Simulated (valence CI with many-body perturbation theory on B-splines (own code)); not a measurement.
E1 transitions of Ac7+

Level of theory: valence CI with perturbative core correlation (CI+MBPT): four valence electrons over a frozen Dirac-Fock core [Xe] 4f14 5d10, radial functions for each j: 11 s, 11 p, 10 d, 8 f, 5 g, 2 h, with the one-electron correlation potential Σ1 (screened to all orders), the two-electron term Σ2, the three-electron term Σ3, Breit, model QED; selected single and double excitations, second order for the rest, scaled by the run's own slope (own B-spline code, finite nucleus).

No measured levels were compared; by estimate levels hold to about 250 cm⁻¹ or 0.2 % of their energy and the worst to 1 %, as in measured heavy ions of charge 2 to 7; those with d or f electrons hold less well. Among the levels kept, up to 270 cm⁻¹ of a level comes from second order outside the variational space, and about a tenth of that is noise between levels of different J, which matters for small intervals. The list stops below the first excitations out of the core.

Lines 151 to 200 of 538 in falling wavelength, among levels below 416830 cm⁻¹, chosen from the strongest by gf and those to the six lowest levels. Wavelengths and rates use the calculated energies, so an error of 500 cm⁻¹ moves a line at 966.9 Å by 0.48 % and its rate by three times that or more. Electric multipoles are in the length gauge, E1 and E2 with the static RPA response of the core. Weak lines are less certain than strong ones. Lines between different terms over intervals too small for the method are left out, as are lines whose strength nearly cancels. Where a level lies close to another of its J and parity, the split of strength between their lines is uncertain. The highest levels of a list are the least certain.

Levels are named by their leading jj configuration (3d3/2^4 stands for four electrons in 3d with j = 3/2), which in mixed levels can hold well under half, so a name can repeat and another be missing. Letters in brackets count levels of one name in rising energy.

```
λ vac (Å)                           Upper                       Lower   A (s⁻¹)  log gf  Branch %
    966.9          (5f5/2 5f7/2 6s^2) J=2  (6s 6p1/2 6p3/2^2) J=1 [b]  7.04e+06   -2.31       1.3
    936.0      (6s 6p1/2 6p3/2^2) J=2 [b]      (5f5/2 6s^2 6p1/2) J=3  1.45e+06   -3.02       0.0
    935.0          (6s^2 6p1/2 7p1/2) J=1      (6s^2 6p1/2 6d3/2) J=1  5.38e+08   -0.67      10.1
    934.4                (6s 6p3/2^3) J=2      (5f5/2 6s^2 6p3/2) J=3  9.68e+06   -2.20       0.0
    933.1  (5f5/2 6s 6p1/2 6p3/2) J=2 [a]      (5f5/2 6s^2 6p3/2) J=1  3.15e+07   -1.69       1.4
    931.9          (5f5/2 5f7/2 6s^2) J=2  (6s 6p1/2 6p3/2^2) J=2 [b]  5.04e+06   -2.48       0.9
    925.3  (5f5/2 6s 6p1/2 6p3/2) J=4 [a]      (5f7/2 6s^2 6p3/2) J=3  1.15e+07   -1.88       6.7
    923.7  (5f5/2 6s 6p1/2 6p3/2) J=3 [a]      (5f5/2 6s^2 6p3/2) J=2  4.28e+07   -1.42       2.3
    919.8  (5f5/2 6s 6p1/2 6p3/2) J=1 [a]      (5f5/2 6s^2 6p3/2) J=1  3.14e+07   -1.92       1.3
    915.8  (5f7/2 6s 6p1/2 6p3/2) J=3 [a]      (5f5/2 6s^2 6p3/2) J=4  6.33e+06   -2.25       0.7
    912.7  (5f5/2 6s 6p1/2 6p3/2) J=4 [a]      (5f7/2 6s^2 6p3/2) J=5  1.79e+07   -1.70      10.5
    912.4  (5f5/2 6s 6p1/2 6p3/2) J=2 [a]      (5f7/2 6s^2 6p3/2) J=3  3.55e+07   -1.66       1.6
    905.1          (5f5/2 5f7/2 6s^2) J=1  (6s 6p1/2 6p3/2^2) J=2 [b]  4.37e+07   -1.79       4.2
    896.3          (6s^2 6p1/2 7p3/2) J=1  (6s 6p1/2 6p3/2^2) J=1 [b]  4.97e+07   -1.75       0.7
    895.5  (5f5/2 6s 6p1/2 6p3/2) J=3 [a]      (5f7/2 6s^2 6p3/2) J=4  5.10e+07   -1.37       2.7
    892.5          (6s^2 6p1/2 7p3/2) J=2  (6s 6p1/2 6p3/2^2) J=1 [b]  2.80e+07   -1.78       0.4
    890.2      (5f5/2 6s 6p1/2 6p3/2) J=5      (5f5/2 6s^2 6p3/2) J=4  6.53e+06   -2.07       1.4
    889.8  (5f5/2 6s 6p1/2 6p3/2) J=1 [a]      (5f5/2 6s^2 6p3/2) J=2  6.91e+07   -1.61       2.9
    887.1  (5f5/2 6s 6p1/2 6p3/2) J=4 [a]      (5f7/2 6s^2 6p3/2) J=4  7.54e+06   -2.10       4.4
    882.1  (5f7/2 6s 6p1/2 6p3/2) J=5 [a]      (5f7/2 6s^2 6p3/2) J=5  4.38e+07   -1.25      52.3
    875.6          (6s^2 6p1/2 7p1/2) J=0      (6s^2 6p1/2 6d3/2) J=1  2.82e+09   -0.49      57.3
    870.3      (6s 6p1/2 6p3/2^2) J=2 [a]          (6s^2 6p3/2^2) J=2  3.44e+07   -1.71      36.0
    869.2          (6s 6p1/2^2 6d3/2) J=2      (6s^2 6p1/2 6d5/2) J=3  1.83e+07   -1.99       0.7
    869.2              (5f5/2^2 6s^2) J=0  (6s 6p1/2 6p3/2^2) J=1 [a]  4.22e+07   -2.32      10.7
    866.9  (5f5/2 6s 6p1/2 6p3/2) J=1 [b]      (5f7/2 6s^2 6p3/2) J=2  1.23e+07   -2.38       0.3
    866.1          (6s^2 6p1/2 7p3/2) J=1  (6s 6p1/2 6p3/2^2) J=2 [b]  3.31e+08   -0.95       4.6
    865.1          (6s 6p1/2^2 6d5/2) J=2  (6s 6p1/2 6p3/2^2) J=1 [b]  7.34e+07   -1.39       0.9
    862.6          (6s^2 6p1/2 7p3/2) J=2  (6s 6p1/2 6p3/2^2) J=2 [b]  3.10e+07   -1.76       0.5
    861.0          (6s 6p1/2^2 6d5/2) J=3  (6s 6p1/2 6p3/2^2) J=2 [b]  5.14e+07   -1.40       0.4
    858.1  (5f7/2 6s 6p1/2 6p3/2) J=5 [a]      (5f7/2 6s^2 6p3/2) J=4  2.68e+07   -1.49      32.0
    857.3  (5f5/2 6s 6p1/2 6p3/2) J=4 [a]      (5f5/2 6s^2 6p3/2) J=3  5.22e+07   -1.29      30.5
    854.4  (5f7/2 6s 6p1/2 6p3/2) J=3 [a]      (5f7/2 6s^2 6p3/2) J=3  2.87e+07   -1.66       3.3
    851.5  (5f5/2 6s 6p1/2 6p3/2) J=3 [c]      (5f7/2 6s^2 6p3/2) J=2  1.62e+07   -1.91       0.3
    850.9          (6s^2 6p1/2 6d3/2) J=2          (6s^2 6p3/2^2) J=2  5.25e+06   -2.55       0.7
    848.6  (5f5/2 6s 6p1/2 6p3/2) J=4 [b]      (5f7/2 6s^2 6p3/2) J=3  6.04e+06   -2.23       1.0
    846.3  (5f5/2 6s 6p1/2 6p3/2) J=2 [a]      (5f5/2 6s^2 6p3/2) J=3  4.81e+07   -1.59       2.2
    845.5  (5f7/2 6s 6p1/2 6p3/2) J=3 [a]      (5f5/2 6s^2 6p3/2) J=2  6.77e+06   -2.29       0.8
    838.0  (5f5/2 6s 6p1/2 6p3/2) J=4 [b]      (5f7/2 6s^2 6p3/2) J=5  2.14e+07   -1.69       3.4
    837.3          (6s^2 6p1/2 6d3/2) J=1          (6s^2 6p3/2^2) J=0  2.09e+07   -2.18       0.0
    836.9          (6s 6p1/2^2 6d5/2) J=2  (6s 6p1/2 6p3/2^2) J=2 [b]  7.96e+07   -1.38       0.9
    830.6          (5f5/2 5f7/2 6s^2) J=2      (6s^2 6p1/2 6d5/2) J=3  1.86e+08   -1.02      33.6
    830.1          (6s^2 6p1/2 7p3/2) J=2  (6s 6p1/2 6p3/2^2) J=1 [a]  5.91e+07   -1.52       0.9
    821.8      (5f5/2 6s 6p1/2 6p3/2) J=5      (5f7/2 6s^2 6p3/2) J=5  1.54e+08   -0.77      33.2
    821.7  (5f7/2 6s 6p1/2 6p3/2) J=3 [a]      (5f7/2 6s^2 6p3/2) J=4  2.15e+07   -1.82       2.5
    819.3          (6s 6p1/2^2 6d3/2) J=2      (6s^2 6p1/2 6d3/2) J=1  2.25e+08   -0.95       8.8
    816.4  (5f5/2 6s 6p1/2 6p3/2) J=4 [b]      (5f7/2 6s^2 6p3/2) J=4  1.34e+08   -0.92      21.3
    813.5  (5f7/2 6s 6p1/2 6p3/2) J=2 [a]      (5f5/2 6s^2 6p3/2) J=1  4.14e+07   -1.69       2.4
    811.6  (5f5/2 6s 6p1/2 6p3/2) J=3 [c]      (5f5/2 6s^2 6p3/2) J=4  2.07e+07   -1.84       0.3
    807.4          (5f5/2 5f7/2 6s^2) J=1      (6s^2 6p1/2 6d5/2) J=2  3.99e+08   -0.93      38.4
    806.3          (5f5/2 6s 6p1/2^2) J=2      (5f5/2 6s^2 6p1/2) J=2  2.16e+08   -0.98      19.1
```

(1) How does gf follow from A for the line at 889.8 Å?

## Answers

(1) gf = 1.4992 × (2J+1)_upper × A / σ², with σ = 112379 cm⁻¹ and 2J+1 = 3: gf = 0.0246.

Run time: the calculation behind this took 5.6 min (wall time) on one thread of Intel Xeon at 2.3 GHz. The host was shared, so the time is rough.
